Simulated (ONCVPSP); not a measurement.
**thorium (Th), ONCV: configuration errors across variants**

```
Element                 : thorium
Generator               : ONCVPSP 4.0.1
Type                    : optimised norm-conserving Vanderbilt (ONCV)
Functional              : PBE
Relativity              : scalar-relativistic
Frozen core             : [Xe] 4f14 5d10
Valence charge          : 12
Reference configuration : 6s2 6p6 6d2 7s1 (charge +1)
Partial waves           : 6s+7s: rc 2.70 bohr, ncon 5, nbas 9, qcut 5 1/bohr, 2 projectors; 6p: rc 3.10 bohr, ncon 4, nbas 7, qcut 3.7 1/bohr, 2 projectors, debl 0.3 Ha; 6d: rc 3.65 bohr, ncon 4, nbas 9, qcut 4.3 1/bohr, 2 projectors, debl 2.7 Ha; f scattering state at 0.21 Ha: rc 4.00 bohr, ncon 3, nbas 8, qcut 2.8 1/bohr, 2 projectors, debl 2.5 Ha
Local potential         : polynomial inside 2.70 bohr (lpopt 5, dvloc0 3 Ha)
Core correction         : Teter function, fcfact 5, rcfact 1.25
```

In the p channel the program set the typed energies aside and used -1.078, 0.050 Ha. In the f channel the program set the typed energies aside and used -0.360, 2.140 Ha.

All-electron excitation energies from the reference (eV): (1) 6s2 6p6 6d2 7s2 -6.886; (2) 6s2 6p6 6d2 7s0 12.183; (3) 6s2 6p6 6d1 7s0 31.001; (4) 6s2 6p6 6d1 7s2 -0.685.

Errors AE − PS in meV (a dash: test not solved or not reliable):

| change | (1) | (2) | (3) | (4) | bound ghosts | GHOST(+) flags above zero |
| --- | --- | --- | --- | --- | --- | --- |
| base | +1.4 | -4.5 | +1.1 | -6.9 | none | none |
| p: qcut 2.1 | +0.5 | -7.0 | -15 | -11 | none | none |
| p: qcut 2.6 | +1.0 | -5.6 | -6.0 | -8.6 | none | none |
| p: qcut 3.3 | +1.3 | -4.6 | +0.2 | -7.1 | none | none |
| p: qcut 4.1 | +1.4 | -4.5 | +1.2 | -6.8 | none | none |
| p: qcut 4.4 | +1.3 | -4.5 | +1.0 | -6.9 | none | none |
| p: qcut 4.7 | +1.3 | -4.6 | +0.8 | -6.9 | none | none |
| p: qcut 5.1 | +1.3 | -4.7 | +0.4 | -7.0 | none | none |
| p: qcut 5.5 | +1.2 | -4.9 | -0.7 | -7.2 | none | none |

(1) Give the same row for: p: qcut 3.1.

Answers

(1) +1.3, -4.8, -0.8, -7.4; bound ghosts: none; GHOST(+) flags above zero: none.

Run times: 9 timed runs behind this took 6.3 to 6.4 s of wall time each (median 6.4 s), on one thread (processor not recorded).
